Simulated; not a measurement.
A geometry optimisation was started from the structure below. B5, start arrangement: centred tetrahedron.

```xyz
5

B      0.0000     0.0000    -0.0035
B      0.0000     0.0000     1.7587
B      1.6565     0.0000    -0.5851
B     -0.8282     1.4346    -0.5851
B     -0.8282    -1.4346    -0.5851
```
Charge 0, spin multiplicity 2.

**Question.** Where does a relaxation with PBE0-D3(BJ)/def2-TZVP, unrestricted as run take it?

**Answer.** After 24 energy evaluations the energy has fallen by 172.0 kcal/mol and the atoms rearrange to a network that is planar, 7 bonds (2 B with 2 neighbours, 2 B with 3 neighbours, 1 B with 4 neighbours). Against the start: Newly counted as bonds: B2–B3 (2.87 → 1.56 Å), B3–B4 (2.87 → 1.55 Å), B4–B5 (2.87 → 1.56 Å). The end point (C2v): minimum.

Final geometry:
Distances (Å): B1–B2 1.585, B1–B3 1.817, B1–B4 1.817, B1–B5 1.585, B2–B3 1.565, B3–B4 1.554, B4–B5 1.565; angles (°): B2–B1–B3 54.2, B2–B1–B4 104.9, B2–B1–B5 159.1, B3–B1–B4 50.6, B3–B1–B5 104.9, B4–B1–B5 54.2, B1–B2–B3 70.5, B1–B3–B2 55.3, B1–B3–B4 64.7, B2–B3–B4 120.0, B1–B4–B3 64.7, B1–B4–B5 55.3, B3–B4–B5 120.0, B1–B5–B4 70.5.

<S²> is 0.96 against 0.75 for a pure state. The multiplicity was held at 2; other spin states were not compared, and one may lie lower. Bonds are judged by distance (1.2 times the sum of covalent radii, 1.32 for bridging hydrogen, 1.5 where pieces are held stiffly; atoms across a flat four-ring of two O, N, S or halogen bridges, and doubly bridged s-block atoms, are not joined).
